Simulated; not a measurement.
**Nudged elastic band run: CH10GeSi**

input.yaml

```yaml
crystal:
  periodic: [false, false, false]
  atoms:
    - { symbol: Ge, position_ang: [-0.469939, 1.428089, 0.037999] }
    - { symbol: H, position_ang: [-1.03158, 1.778851, 1.433533] }
    - { symbol: H, position_ang: [1.000116, 1.897839, -0.032933] }
    - { symbol: C, position_ang: [-1.536446, 2.297242, -1.370283] }
    - { symbol: H, position_ang: [-2.583817, 1.963158, -1.317869] }
    - { symbol: H, position_ang: [-1.511637, 3.391021, -1.249584] }
    - { symbol: H, position_ang: [-1.137107, 2.043693, -2.363689] }
    - { symbol: H, position_ang: [-0.502968, -0.10737, -0.131763] }
    - { symbol: Si, position_ang: [2.206475, -3.778404, 1.72024] }
    - { symbol: H, position_ang: [1.016989, -4.539354, 1.241949] }
    - { symbol: H, position_ang: [3.005658, -3.317725, 0.549406] }
    - { symbol: H, position_ang: [3.04756, -4.661608, 2.578327] }
    - { symbol: H, position_ang: [1.757093, -2.598333, 2.512567] }
basis:
  gaussian: { orbitals: def2-SVP }
hamiltonian:
  xc: b3lyp
neb:
  order_check: false
  images: 5
  f_tol: 0.05
  max_iterations: 60
  spring: 20.0
  final_atoms:
    - { symbol: Ge, position_ang: [0.69517293, -0.24089845, -1.46534101] }
    - { symbol: H, position_ang: [-1.92220456, 0.16558567, 5.28242758] }
    - { symbol: H, position_ang: [1.87931057, 0.47515206, -2.16010104] }
    - { symbol: C, position_ang: [-0.45528338, 1.10421389, -0.58645779] }
    - { symbol: H, position_ang: [-1.3133306, 0.61761522, -0.0991896] }
    - { symbol: H, position_ang: [0.11404342, 1.6582905, 0.17469345] }
    - { symbol: H, position_ang: [-0.83384026, 1.81962581, -1.33198963] }
    - { symbol: H, position_ang: [-0.11634062, -0.9655719, -2.56728595] }
    - { symbol: Si, position_ang: [1.5395016, -1.85737045, 0.09838456] }
    - { symbol: H, position_ang: [0.40970577, -2.57964735, 0.75780855] }
    - { symbol: H, position_ang: [2.40456561, -2.86060837, -0.59091124] }
    - { symbol: H, position_ang: [2.34733106, -1.18514085, 1.16056665] }
    - { symbol: H, position_ang: [-1.48823452, -0.35414677, 4.93529546] }
  initial_path:
    images:
      - { positions_ang: [[-0.469939, 1.428089, 0.037999], [-1.03158, 1.778851, 1.433533], [1.000116, 1.897839, -0.032933], [-1.536446, 2.297242, -1.370283], [-2.583817, 1.963158, -1.317869], [-1.511637, 3.391021, -1.249584], [-1.137107, 2.043693, -2.363689], [-0.502968, -0.10737, -0.131763], [2.206475, -3.778404, 1.72024], [1.016989, -4.539354, 1.241949], [3.005658, -3.317725, 0.549406], [3.04756, -4.661608, 2.578327], [1.757093, -2.598333, 2.512567]] }
      - { positions_ang: [[-0.31303145, 0.95003026, 0.02279042], [-0.68763434, 1.19880218, 1.58630372], [1.15425173, 1.25807957, -0.19635631], [-1.3305436, 2.05799058, -1.14623962], [-2.37981886, 1.7496018, -1.19086349], [-1.30737208, 3.05479116, -0.81037637], [-0.89382625, 2.00692754, -2.11496263], [-0.57925694, -0.49861741, -0.25254427], [1.92372758, -3.20482664, 1.43494574], [0.85697298, -4.11328026, 1.08472418], [2.85755052, -2.9537628, 0.38444736], [2.6106601, -3.71950909, 2.47115372], [1.34871761, -1.98912789, 2.33487757]] }
      - { positions_ang: [[-0.1561239, 0.47197152, 0.00758184], [-0.34368867, 0.61875336, 1.73907443], [1.30838746, 0.61832014, -0.35977963], [-1.12464121, 1.81873917, -0.92219624], [-2.17582072, 1.5360456, -1.06385799], [-1.10310715, 2.71856132, -0.37116873], [-0.65054551, 1.97016207, -1.86623626], [-0.65554588, -0.88986482, -0.37332554], [1.64098016, -2.63124927, 1.14965148], [0.69695696, -3.68720652, 0.92749935], [2.70944305, -2.58980061, 0.21948871], [2.1737602, -2.77741018, 2.36398043], [0.94034222, -1.37992279, 2.15718814]] }
      - { positions_ang: [[0.00078365, -0.00608722, -0.00762673], [0.00025699, 0.03870454, 1.89184515], [1.46252319, -0.0214393, -0.52320294], [-0.91873881, 1.57948775, -0.69815286], [-1.97182258, 1.32248941, -0.93685248], [-0.89884223, 2.38233148, 0.0680389], [-0.40726476, 1.93339661, -1.61750989], [-0.73183483, -1.28111223, -0.49410682], [1.35823274, -2.05767191, 0.86435722], [0.53694094, -3.26113277, 0.77027453], [2.56133557, -2.22583841, 0.05453007], [1.7368603, -1.83531127, 2.25680715], [0.53196683, -0.77071768, 1.97949871]] }
      - { positions_ang: [[0.23224674, -0.08435763, -0.49353149], [-0.64056353, 0.08099825, 3.02203929], [1.60145232, 0.14409116, -1.06883564], [-0.76425367, 1.42106313, -0.66092117], [-1.75232526, 1.08753134, -0.65763152], [-0.56121368, 2.14098448, 0.10359042], [-0.54945659, 1.89547301, -1.52233647], [-0.52667009, -1.17593212, -1.18516653], [1.4186557, -1.99090476, 0.609033], [0.49452922, -3.03397097, 0.7661192], [2.50907892, -2.4374284, -0.16061703], [1.94035055, -1.6185878, 1.89139365], [-0.14143362, -0.63186071, 2.96476429]] }
      - { positions_ang: [[0.46370984, -0.16262804, -0.97943625], [-1.28138405, 0.12329196, 4.15223343], [1.74038144, 0.30962161, -1.61446834], [-0.60976852, 1.26263851, -0.62368948], [-1.53282793, 0.85257328, -0.37841056], [-0.22358513, 1.89963749, 0.13914193], [-0.69164843, 1.85754941, -1.42716305], [-0.32150536, -1.07075201, -1.87622624], [1.47907865, -1.9241376, 0.35370878], [0.45211749, -2.80680916, 0.76196387], [2.45682226, -2.64901838, -0.37576414], [2.14384081, -1.40186433, 1.52598015], [-0.81483407, -0.49300374, 3.95002987]] }
      - { positions_ang: [[0.69517293, -0.24089845, -1.46534101], [-1.92220456, 0.16558567, 5.28242758], [1.87931057, 0.47515206, -2.16010104], [-0.45528338, 1.10421389, -0.58645779], [-1.3133306, 0.61761522, -0.0991896], [0.11404342, 1.6582905, 0.17469345], [-0.83384026, 1.81962581, -1.33198963], [-0.11634062, -0.9655719, -2.56728595], [1.5395016, -1.85737045, 0.09838456], [0.40970577, -2.57964735, 0.75780855], [2.40456561, -2.86060837, -0.59091124], [2.34733106, -1.18514085, 1.16056665], [-1.48823452, -0.35414677, 4.93529546]] }
```

Launched with:

```bash
$ dft run input.yaml --threads 4 --pin off --max-ram 5120MiB --backend cpu --events-out ev --progress --plain --runs-dir out
```

Output, in part (warnings, iteration lines, the closing report on the highest movable image, with atoms numbered from 0):

```
NEB end point (image 0): max|allowed force component| = 1.477e-2 eV/Å (the criterion of neb.relax_end_points is 1.000e-2)
NEB end point (image 6): max|allowed force component| = 4.816e-3 eV/Å (the criterion of neb.relax_end_points is 1.000e-2)
NEB iter   1: max|band force component| = 3.702e0 eV/Å  barrier→ = 5.6310 eV  barrier← = 5.4189 eV  Δτ_max = 0.2000 Å  (182 SCF iters)
NEB iter   2: max|band force component| = 2.082e0 eV/Å  barrier→ = 4.5347 eV  barrier← = 4.3226 eV  Δτ_max = 0.1989 Å  (136 SCF iters)
NEB iter   3: max|band force component| = 2.171e0 eV/Å  barrier→ = 3.4646 eV  barrier← = 3.2525 eV  Δτ_max = 0.2000 Å  (121 SCF iters)
NEB iter   4: max|band force component| = 1.835e0 eV/Å  barrier→ = 2.9118 eV  barrier← = 2.6997 eV  Δτ_max = 0.2000 Å  (121 SCF iters)
NEB iter   5: max|band force component| = 1.145e0 eV/Å  barrier→ = 2.4503 eV  barrier← = 2.2381 eV  Δτ_max = 0.1988 Å  (118 SCF iters)
NEB iter   6: max|band force component| = 8.665e-1 eV/Å  barrier→ = 2.1389 eV  barrier← = 1.9268 eV  Δτ_max = 0.2000 Å  (115 SCF iters)
NEB iter   7: max|band force component| = 6.549e-1 eV/Å  barrier→ = 1.9427 eV  barrier← = 1.7306 eV  Δτ_max = 0.1005 Å  (115 SCF iters)
NEB iter   8: max|band force component| = 6.801e-1 eV/Å  barrier→ = 1.8135 eV  barrier← = 1.6013 eV  CI = image 3  Δτ_max = 0.1005 Å  (113 SCF iters)
NEB iter   9: max|band force component| = 5.881e-1 eV/Å  barrier→ = 1.8068 eV  barrier← = 1.5947 eV  CI = image 3  Δτ_max = 0.2000 Å  (112 SCF iters)
NEB iter  10: max|band force component| = 6.582e-1 eV/Å  barrier→ = 1.7058 eV  barrier← = 1.4937 eV  CI = image 3  Δτ_max = 0.2000 Å  (113 SCF iters)
NEB iter  11: max|band force component| = 6.188e-1 eV/Å  barrier→ = 1.4582 eV  barrier← = 1.2460 eV  CI = image 3  Δτ_max = 0.2000 Å  (115 SCF iters)
NEB iter  12: max|band force component| = 9.339e-1 eV/Å  barrier→ = 1.3799 eV  barrier← = 1.1678 eV  CI = image 3  Δτ_max = 0.2000 Å  (116 SCF iters)
NEB iter  13: max|band force component| = 1.847e0 eV/Å  barrier→ = 1.4712 eV  barrier← = 1.2591 eV  CI = image 3  Δτ_max = 0.1994 Å  (113 SCF iters)
NEB iter  14: max|band force component| = 2.480e0 eV/Å  barrier→ = 1.7507 eV  barrier← = 1.5385 eV  CI = image 3  Δτ_max = 0.1991 Å  (111 SCF iters)
NEB iter  15: max|band force component| = 2.911e0 eV/Å  barrier→ = 2.0058 eV  barrier← = 1.7937 eV  CI = image 3  Δτ_max = 0.1984 Å  (112 SCF iters)
NEB iter  16: max|band force component| = 3.088e0 eV/Å  barrier→ = 2.0832 eV  barrier← = 1.8711 eV  CI = image 3  Δτ_max = 0.1986 Å  (113 SCF iters)
NEB iter  17: max|band force component| = 3.147e0 eV/Å  barrier→ = 2.0985 eV  barrier← = 1.8864 eV  CI = image 3  Δτ_max = 0.1989 Å  (112 SCF iters)
NEB iter  18: max|band force component| = 3.194e0 eV/Å  barrier→ = 2.1378 eV  barrier← = 1.9257 eV  CI = image 3  Δτ_max = 0.1993 Å  (111 SCF iters)
NEB iter  19: max|band force component| = 3.280e0 eV/Å  barrier→ = 2.2310 eV  barrier← = 2.0188 eV  CI = image 3  Δτ_max = 0.1991 Å  (111 SCF iters)
NEB iter  20: max|band force component| = 3.296e0 eV/Å  barrier→ = 2.5377 eV  barrier← = 2.3256 eV  CI = image 3  Δτ_max = 0.1989 Å  (112 SCF iters)
NEB iter  21: max|band force component| = 3.017e0 eV/Å  barrier→ = 2.8446 eV  barrier← = 2.6325 eV  CI = image 3  Δτ_max = 0.2000 Å  (117 SCF iters)
NEB iter  22: max|band force component| = 2.762e0 eV/Å  barrier→ = 3.2552 eV  barrier← = 3.0431 eV  CI = image 3  Δτ_max = 0.2000 Å  (115 SCF iters)
NEB iter  23: max|band force component| = 3.194e0 eV/Å  barrier→ = 4.0067 eV  barrier← = 3.7945 eV  CI = image 3  Δτ_max = 0.2000 Å  (117 SCF iters)
NEB iter  24: max|band force component| = 3.437e0 eV/Å  barrier→ = 4.3529 eV  barrier← = 4.1408 eV  CI = image 3  Δτ_max = 0.1966 Å  (117 SCF iters)
NEB iter  25: max|band force component| = 2.809e0 eV/Å  barrier→ = 4.0746 eV  barrier← = 3.8625 eV  CI = image 3  Δτ_max = 0.1945 Å  (115 SCF iters)
NEB iter  26: max|band force component| = 1.505e0 eV/Å  barrier→ = 4.0017 eV  barrier← = 3.7896 eV  CI = image 3  Δτ_max = 0.1981 Å  (115 SCF iters)
NEB iter  27: max|band force component| = 1.144e0 eV/Å  barrier→ = 3.9293 eV  barrier← = 3.7172 eV  CI = image 3  Δτ_max = 0.1981 Å  (118 SCF iters)
NEB iter  28: max|band force component| = 6.191e-1 eV/Å  barrier→ = 3.7689 eV  barrier← = 3.5568 eV  CI = image 3  Δτ_max = 0.1965 Å  (115 SCF iters)
NEB iter  29: max|band force component| = 5.775e-1 eV/Å  barrier→ = 3.6999 eV  barrier← = 3.4878 eV  CI = image 3  Δτ_max = 0.1501 Å  (119 SCF iters)
NEB iter  30: max|band force component| = 4.456e-1 eV/Å  barrier→ = 3.6763 eV  barrier← = 3.4641 eV  CI = image 3  Δτ_max = 0.0641 Å  (115 SCF iters)
NEB iter  31: max|band force component| = 1.596e-1 eV/Å  barrier→ = 3.6593 eV  barrier← = 3.4472 eV  CI = image 3  Δτ_max = 0.0591 Å  (109 SCF iters)
NEB iter  32: max|band force component| = 8.053e-2 eV/Å  barrier→ = 3.6560 eV  barrier← = 3.4439 eV  CI = image 3  Δτ_max = 0.0860 Å  (109 SCF iters)
NEB iter  33: max|band force component| = 4.791e-2 eV/Å  barrier→ = 3.6540 eV  barrier← = 3.4419 eV  CI = image 3  Δτ_max = 0.0000 Å  (231 SCF iters)
Total energy: -65583.38681078 eV, -2410.1450112801 hartree
Atom 0 at     0.201243    -0.032157    -0.463356 Å, force    -0.024983    -0.007538    -0.015530 eV/Å
Atom 1 at     1.096405     0.856495     0.943413 Å, force    -0.014000    -0.039830    -0.023112 eV/Å
Atom 2 at     1.437780     0.136517    -1.361158 Å, force    -0.003696     0.004958     0.013748 eV/Å
Atom 3 at    -1.139070     1.408830    -0.355975 Å, force     0.022816    -0.024612    -0.013967 eV/Å
Atom 4 at    -1.791246     1.335694    -1.242252 Å, force    -0.007956     0.012865    -0.001375 eV/Å
Atom 5 at    -1.758173     1.262611     0.541984 Å, force    -0.011426     0.002229     0.013092 eV/Å
Atom 6 at    -0.660667     2.396434    -0.306210 Å, force     0.000347     0.004974    -0.005419 eV/Å
Atom 7 at    -0.644952    -1.268643    -0.953624 Å, force     0.027285     0.010679     0.014874 eV/Å
Atom 8 at     1.261640    -2.162099     1.274571 Å, force    -0.045006    -0.018588    -0.029647 eV/Å
Atom 9 at     0.425106    -3.271988     0.716307 Å, force     0.005978    -0.005296     0.004274 eV/Å
Atom 10 at     2.704467    -2.472391     1.013048 Å, force     0.008554     0.003595    -0.005090 eV/Å
Atom 11 at     1.072063    -2.144595     2.763402 Å, force     0.005913    -0.000543     0.011150 eV/Å
Atom 12 at     1.055801    -0.247609     1.037750 Å, force     0.036174     0.057107     0.037002 eV/Å
Dipole moment:    -0.230424     0.294231    -0.217421 e Å
```

The run converged. Neighbouring images differ by up to 3.6 eV, so the band resolves the path poorly. The order of the point at the top wasn't checked. The orbitals stay closed-shell, which can raise the energy where a bond breaks towards radicals; this wasn't checked here.

Final band (atoms are numbered from 1 in the order of the input):

```tsv
image	path coordinate (Å)	energy (kcal/mol)	Ge1–H2 (Å)	Si9–H13 (Å)	Ge1–Si9 (Å)
0	0.00	0.0	1.54	1.49	6.09
1	3.63	0.1	1.54	1.49	4.77
2	7.26	0.1	1.55	1.49	4.54
3	10.89	84.3	1.89	1.94	2.95
4	14.52	6.1	3.79	3.27	2.41
5	18.14	4.9	5.08	4.11	2.40
6	21.77	4.9	7.25	5.90	2.40
```

Time of the run: 100 s on 4 threads of AMD EPYC 9R45 96-Core Processor (Zen 5), on a shared host, peak memory 0.32 GiB.
